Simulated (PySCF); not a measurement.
Isomers of C4H13ClSSi2, mass 183.997 u with the commonest isotopes. Theory: PBE0/pcSseg-1 in PySCF (dipole) on a GFN2-xTB geometry, gas phase. One conformer each, none proved a minimum here; rigid rotors.

Question: Order these by rotational constant B, largest first.
A. `[CH3:1][S:2][SiH2:3][CH2:4][C@@H:5]([CH3:6])[SiH2:7][Cl:8]` with C1–S2–Si3–C4 -173°, S2–Si3–C4–C5 -45°, Si3–C4–C5–C6 168°, C4–C5–Si7–Cl8 -48°
B. `[CH3:1][CH2:2][CH2:3][Si@H:4]([Cl:5])[S:6][SiH2:7][CH3:8]` with C1–C2–C3–Si4 178°, C2–C3–Si4–Cl5 -56°, C3–Si4–S6–Si7 176°, Si4–S6–Si7–C8 178°
C. `[CH3:1][S:2][Si@@H:3]([Cl:4])[CH2:5][CH2:6][CH2:7][SiH3:8]` with C1–S2–Si3–Cl4 50°, S2–Si3–C5–C6 176°, Si3–C5–C6–C7 180°, C5–C6–C7–Si8 179°
D. `[CH3:1][S:2][C@@:3]([CH3:4])([SiH3:5])[CH2:6][SiH2:7][Cl:8]` with C1–S2–C3–C4 53°, S2–C3–C6–Si7 -178°, C3–C6–Si7–Cl8 -175°
E. `[CH3:1][SiH2:2][S:3][Si@@H:4]([Cl:5])[CH:6]([CH3:7])[CH3:8]` with C1–Si2–S3–Si4 168°, Si2–S3–Si4–Cl5 42°, S3–Si4–C6–C7 -179°
F. `[CH3:1][C:2]([CH3:3])([CH3:4])[Si@H:5]([Cl:6])[S:7][SiH3:8]` with C2–Si5–S7–Si8 170°
G. `[CH3:1][CH:2]([CH3:3])[SiH2:4][S:5][CH2:6][SiH2:7][Cl:8]` with C1–C2–Si4–S5 62°, C2–Si4–S5–C6 180°, Si4–S5–C6–Si7 180°, S5–C6–Si7–Cl8 180°

Answer: F (668.7 MHz), E (555.2 MHz), D (521.0 MHz), A (478.9 MHz), B (430.4 MHz), C (342.9 MHz), G (307.6 MHz).

Question: Order these by rotational constant A, largest first.
A. `[CH3:1][S:2][C@@:3]([CH3:4])([SiH3:5])[CH2:6][SiH2:7][Cl:8]` with C1–S2–C3–C4 53°, S2–C3–C6–Si7 -178°, C3–C6–Si7–Cl8 -175°
B. `[CH3:1][S:2][SiH2:3][CH2:4][C@@H:5]([CH3:6])[SiH2:7][Cl:8]` with C1–S2–Si3–C4 -173°, S2–Si3–C4–C5 -45°, Si3–C4–C5–C6 168°, C4–C5–Si7–Cl8 -48°
C. `[CH3:1][S:2][Si@@H:3]([Cl:4])[CH2:5][CH2:6][CH2:7][SiH3:8]` with C1–S2–Si3–Cl4 50°, S2–Si3–C5–C6 176°, Si3–C5–C6–C7 180°, C5–C6–C7–Si8 179°
D. `[CH3:1][C:2]([CH3:3])([CH3:4])[Si@H:5]([Cl:6])[S:7][SiH3:8]` with C2–Si5–S7–Si8 170°
E. `[CH3:1][CH:2]([CH3:3])[SiH2:4][S:5][CH2:6][SiH2:7][Cl:8]` with C1–C2–Si4–S5 62°, C2–Si4–S5–C6 180°, Si4–S5–C6–Si7 180°, S5–C6–Si7–Cl8 180°
F. `[CH3:1][CH2:2][CH2:3][Si@H:4]([Cl:5])[S:6][SiH2:7][CH3:8]` with C1–C2–C3–Si4 178°, C2–C3–Si4–Cl5 -56°, C3–Si4–S6–Si7 176°, Si4–S6–Si7–C8 178°
G. `[CH3:1][CH2:2][C@H:3]([SiH2:4][Cl:5])[SiH2:6][S:7][CH3:8]` with C1–C2–C3–Si4 64°, C2–C3–Si4–Cl5 167°, C2–C3–Si6–S7 -39°, C3–Si6–S7–C8 -176°

Answer: E (3269 MHz), C (2233 MHz), F (2064 MHz), B (1640 MHz), D (1497 MHz), G (1466 MHz), A (1430 MHz).

Question: Order these by out-of-plane moment Σ m c² = (Ia + Ib − Ic)/2, smallest first.
A. `[CH3:1][CH2:2][CH2:3][Si@H:4]([Cl:5])[S:6][SiH2:7][CH3:8]` with C1–C2–C3–Si4 178°, C2–C3–Si4–Cl5 -56°, C3–Si4–S6–Si7 176°, Si4–S6–Si7–C8 178°
B. `[CH3:1][CH:2]([CH3:3])[SiH2:4][S:5][CH2:6][SiH2:7][Cl:8]` with C1–C2–Si4–S5 62°, C2–Si4–S5–C6 180°, Si4–S5–C6–Si7 180°, S5–C6–Si7–Cl8 180°
C. `[CH3:1][CH2:2][C@H:3]([SiH2:4][Cl:5])[SiH2:6][S:7][CH3:8]` with C1–C2–C3–Si4 64°, C2–C3–Si4–Cl5 167°, C2–C3–Si6–S7 -39°, C3–Si6–S7–C8 -176°
D. `[CH3:1][SiH2:2][S:3][Si@@H:4]([Cl:5])[CH:6]([CH3:7])[CH3:8]` with C1–Si2–S3–Si4 168°, Si2–S3–Si4–Cl5 42°, S3–Si4–C6–C7 -179°
E. `[CH3:1][S:2][Si@@H:3]([Cl:4])[CH2:5][CH2:6][CH2:7][SiH3:8]` with C1–S2–Si3–Cl4 50°, S2–Si3–C5–C6 176°, Si3–C5–C6–C7 180°, C5–C6–C7–Si8 179°
F. `[CH3:1][C:2]([CH3:3])([CH3:4])[Si@H:5]([Cl:6])[S:7][SiH3:8]` with C2–Si5–S7–Si8 170°
G. `[CH3:1][S:2][C@@:3]([CH3:4])([SiH3:5])[CH2:6][SiH2:7][Cl:8]` with C1–S2–C3–C4 53°, S2–C3–C6–Si7 -178°, C3–C6–Si7–Cl8 -175°
H. `[CH3:1][S:2][SiH2:3][CH2:4][C@@H:5]([CH3:6])[SiH2:7][Cl:8]` with C1–S2–Si3–C4 -173°, S2–Si3–C4–C5 -45°, Si3–C4–C5–C6 168°, C4–C5–Si7–Cl8 -48°

Answer: D (23.02 u·Å²), E (28.32 u·Å²), A (29.86 u·Å²), C (43.46 u·Å²), B (60.96 u·Å²), F (69.91 u·Å²), G (84.84 u·Å²), H (114.08 u·Å²).

| SMILES | point group | Ia (u·Å²) | Ib (u·Å²) | Ic (u·Å²) | κ | μa (D) | μb (D) | μc (D) |
| --- | --- | --- | --- | --- | --- | --- | --- | --- |
| CS[SiH2]C[C@@H](C)[SiH2]Cl | C1 | 308.18 | 1055.27 | 1135.28 | -0.94 | 1.21 | 0.28 | 0.27 |
| CS[C@@](C)([SiH3])C[SiH2]Cl | C1 | 353.34 | 970.04 | 1153.71 | -0.83 | 0.85 | 0.22 | 1.57 |
| CS[Si@@H](Cl)CCC[SiH3] | C1 | 226.36 | 1473.64 | 1643.36 | -0.96 | 0.02 | 0.39 | 0.63 |
| C[SiH2]S[Si@@H](Cl)C(C)C | C1 | 303.81 | 910.32 | 1168.08 | -0.80 | 0.33 | 0.51 | 0.43 |
| CC[C@H]([SiH2]Cl)[SiH2]SC | C1 | 344.64 | 951.16 | 1208.88 | -0.78 | 0.69 | 0.73 | 0.62 |
| CCC[Si@H](Cl)S[SiH2]C | C1 | 244.87 | 1174.23 | 1359.38 | -0.93 | 0.27 | 0.48 | 0.70 |
| CC(C)[SiH2]SC[SiH2]Cl | Cs | 154.59 | 1643.09 | 1675.76 | -1.00 | 1.91 | 0.62 | 0.00 |
| CC(C)(C)[Si@H](Cl)S[SiH3] | C1 | 337.48 | 755.78 | 953.45 | -0.71 | 0.35 | 0.13 | 0.65 |

Timing: 8 timed runs behind this (PBE0/pcSseg-1 NMR shielding; inputs of 21 atoms) took 50 s to 2.5 min of wall time each (median 1.8 min), on one thread of various AMD EPYC and Arm Neoverse processors. The hosts were shared with other jobs.
